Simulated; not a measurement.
Ca, configuration [Ar] 4s2. All-electron calculation, scalar-relativistic Kohn-Sham, r2SCAN, spin-polarised, spherical densities, finite nucleus; meta-GGA in the generalised Kohn-Sham scheme; Fermi nuclear charge, rms radius 3.4776 fm. Program: a radial shooting solver on a logarithmic mesh with Libxc functionals.

Normalised radial functions P(r) = r R(r), r in bohr:

r              3p       4s
0.007456   0.0046   0.0304
0.009787   0.0076   0.0379
0.01285    0.0127   0.0465
0.01686    0.0208   0.0558
0.02231    0.0344   0.0651
0.02929    0.0550   0.0724
0.03844    0.0863   0.0754
0.05045    0.1318   0.0707
0.06623    0.1941   0.0544
0.08693    0.2728   0.0234
0.1141     0.3607  -0.0221
0.1498     0.4384  -0.0754
0.1966     0.4722  -0.1204
0.258      0.4175  -0.1333
0.3387     0.2363  -0.0923
0.4446    -0.0728   0.0059
0.5835    -0.4544   0.1317
0.7659    -0.7921   0.2217
1.005     -0.9513   0.2067
1.32      -0.8723   0.0617
1.746     -0.6135  -0.1694
2.292     -0.3325  -0.3884
3.008     -0.1338  -0.5306
3.948     -0.0408  -0.5297
5.183     -0.0081  -0.3991
6.803     -0.0009  -0.2194
8.929     -0.0001  -0.0828
11.72     0.0000  -0.0201

3p: eigenvalue -28.953 eV, 1 radial node at r = 0.420 bohr, <r> = 1.27 bohr, 90 % of the charge inside 1.96 bohr. 4s: eigenvalue -3.832 eV, 3 radial nodes at r = 0.101, 0.439, 1.43 bohr, <r> = 4.08 bohr, 90 % of the charge inside 6.08 bohr.

The run behind this took 0.21 s of wall time on one thread (processor not recorded).
